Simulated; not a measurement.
Cost and result for the atomization energy of CH3ClGaI (`[CH3][Ga]([Cl])[I]`) (7 atoms, 6 bonds).

```xyz
7

C    -0.094   -1.031    0.000
Ga    0.129    0.904   -0.059
Cl    1.221    1.865   -1.632
I    -0.818    2.446    1.640
H     0.192   -1.402    0.985
H    -1.145   -1.275   -0.165
H     0.515   -1.506   -0.768
```

The species carries charge 0 and has multiplicity 1. Correlated methods include outer-core shells of Ga, I, which these sets cover unevenly. Scalar relativity is left out up to krypton. I takes the def2 core potential. All single points use the PBE0-D4/def2-TZVP geometry. Program: an electronic-structure code. Hardware: A = 2 threads of a server CPU on a shared host; B = 2 threads of an AMD EPYC 7R13 on a shared host and a share of an NVIDIA H100 80 GB. Times are those of one run each, without the atoms' runs, and a repeat can differ threefold. Electronic energies, without spin–orbit coupling; frozen cores. CCSD(T)/CBS adds CCSD(T) − MP2 in def2-TZVPP to the MP2 limit, and its time is that of the two runs behind it. T1 = 0.010. With those shells the extrapolation isn't a true limit.

CCSD(T)/CBS is a level of theory with its own doubt, some kJ/mol a heavy atom from the limit and from the frozen cores, so smaller differences don't rank the functionals.

```
                                 level  functions  wall time
            LDA (SPW92)/def2-TZVPP [A]        213      1.7 s
                CCSD(T)/def2-TZVPP [B]        213      2.6 s
   PBE-D4/def2-TZVPP (with forces) [A]        213      3.4 s
                    MP2/def2-QZVPP [B]        388      4.1 s
                     CCSD(T)/CBS(def2)          –      6.7 s
               PBE-QIDH/def2-TZVPP [A]        213      9.6 s
               BHLYP-D4/def2-TZVPP [A]        213      9.6 s
                PBE0-D4/def2-TZVPP [A]        213       11 s
           CAM-B3LYP-D4/def2-TZVPP [A]        213       11 s
                  CCSD(T)/def2-SVP [A]        105       12 s
r2SCAN-D4/def2-TZVPP (with forces) [A]        213       13 s
             r2SCANh-D4/def2-TZVPP [A]        213       16 s
                ωB97X-V/def2-TZVPP [A]        213       22 s
```

What atomization energy does each give, and how far from CCSD(T)/CBS? (An estimate is asked.)

The program gave:
| level | atomization (kJ/mol) | difference from CCSD(T)/CBS | per bond |
| --- | --- | --- | --- |
| LDA (SPW92)/def2-TZVPP [A] | 2496.1 | 276.0 | 46.0 |
| CCSD(T)/def2-TZVPP [B] | 2167.7 | -52.4 | -8.7 |
| PBE-D4/def2-TZVPP (with forces) [A] | 2227.9 | 7.8 | 1.3 |
| MP2/def2-QZVPP [B] | 2249.4 | 29.3 | 4.9 |
| CCSD(T)/CBS(def2) | 2220.1 | 0.0 | 0.0 |
| PBE-QIDH/def2-TZVPP [A] | 2220.0 | -0.1 | 0.0 |
| BHLYP-D4/def2-TZVPP [A] | 2142.7 | -77.4 | -12.9 |
| PBE0-D4/def2-TZVPP [A] | 2212.2 | -7.9 | -1.3 |
| CAM-B3LYP-D4/def2-TZVPP [A] | 2182.8 | -37.3 | -6.2 |
| CCSD(T)/def2-SVP [A] | 2089.7 | -130.4 | -21.7 |
| r2SCAN-D4/def2-TZVPP (with forces) [A] | 2222.7 | 2.6 | 0.4 |
| r2SCANh-D4/def2-TZVPP [A] | 2213.1 | -7.0 | -1.2 |
| ωB97X-V/def2-TZVPP [A] | 2207.7 | -12.4 | -2.1 |

Leaving LDA and LC-ωPBE aside and taking each functional with its dispersion term where it has one, the values spread over 85.1 kJ/mol, from BHLYP-D4 to PBE-D4. LDA lies +287.1 kJ/mol from PBE without D4, its usual overbinding. From r2SCAN to r2SCAN0 (25 % exact exchange), in def2-TZVPP and without D4, the atomization energy moves by −23.8 kJ/mol: exact exchange takes away binding that semilocal exchange gives to molecules. In def2-TZVPP, CCSD(T) changes the Hartree–Fock value by +504.4 kJ/mol (the triples alone add +36.3 kJ/mol) and MP2 changes it by +556.2 kJ/mol; breaking electron pairs costs correlation energy, which Hartree–Fock lacks.

Spin–orbit coupling would lower the free I atoms strongly, and the atomization energy with them, by more than many differences here.
